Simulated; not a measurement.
Q: Cn, 112 electrons, occupied as [Rn] 5f14 6d10 7s1 7d1 (a chosen configuration; the ground configuration is not known). Method: scalar-relativistic Kohn-Sham, PBE, spin-polarised, spherical densities, point nucleus; open shells are filled with parallel spins first (spin-orbit coupling, left out, can overturn this in heavy ions); computed with a radial shooting solver on a logarithmic mesh with Libxc functionals. Some entries of the table are withheld. Estimate them.

orbital,occ.,eigenvalue (eV),<r^2> (bohr^2),r(max) (bohr)
1s up,1,-193805.2,0.0001383,0.005187
1s down,1,-193805.2,0.0001383,0.005187
2s up,1,-39473.14,0.002015,0.03401
2s down,1,-39473.13,0.002015,0.03401
2p up,3,-29384.98,0.002131,0.03185
2p down,3,-29384.97,0.002131,0.03185
3s up,1,-10568.62,0.01317,0.09875
3s down,1,-10568.61,0.01317,0.09875
3p up,3,-7884.281,0.01601,0.1080
3p down,3,-7884.272,0.01601,0.1080
3d up,5,-6308.408,0.01369,0.08952
3d down,5,-6308.400,0.01369,0.08952
4s up,1,-3016.627,0.05892,0.2192
4s down,1,-3016.615,0.05892,0.2192
4p up,3,-2151.024,0.07544,0.2468
4p down,3,-2151.009,0.07544,0.2468
4d up,5,-1551.498,0.08142,0.2496
4d down,5,-1551.481,0.08142,0.2496
4f up,7,-994.8277,0.07363,0.2103
4f down,7,-994.8126,0.07363,0.2103
5s up,1,-782.6668,0.2275,0.4372
5s down,1,-782.6488,0.2275,0.4372
5p up,3,-495.8091,0.3089,0.5035
5p down,3,-495.7874,0.3088,0.5035
5d up,5,-277.8448,0.3970,0.5538
5d down,5,-277.8133,0.3970,0.5538
6s up,1,-143.6737,0.9483,0.8672
6s down,1,-143.6352,0.9479,0.8673
5f up,7,-78.6222,0.5860,0.6127
5f down,7,-78.5837,0.5857,0.6127
6p up,3,(1),1.527,1.061
6p down,3,(2),1.521,1.061
7s up,1,-15.1713,6.112,2.024
7s down,0,-14.4515,6.144,2.018
6d up,5,-14.2608,3.400,1.392
6d down,5,-13.8297,3.353,1.385
7p up,0,-4.5965,15.99,2.999
7p down,0,-4.0464,16.16,3.050
7d up,1,-0.7998,112.4,9.085

A: 
(1) 6p up eigenvalue (eV): -67.3599
(2) 6p down eigenvalue (eV): -67.2604

The calculation behind this needed 0.7 s of wall time on one thread of Arm Neoverse N1. The host was shared, so the time is rough.
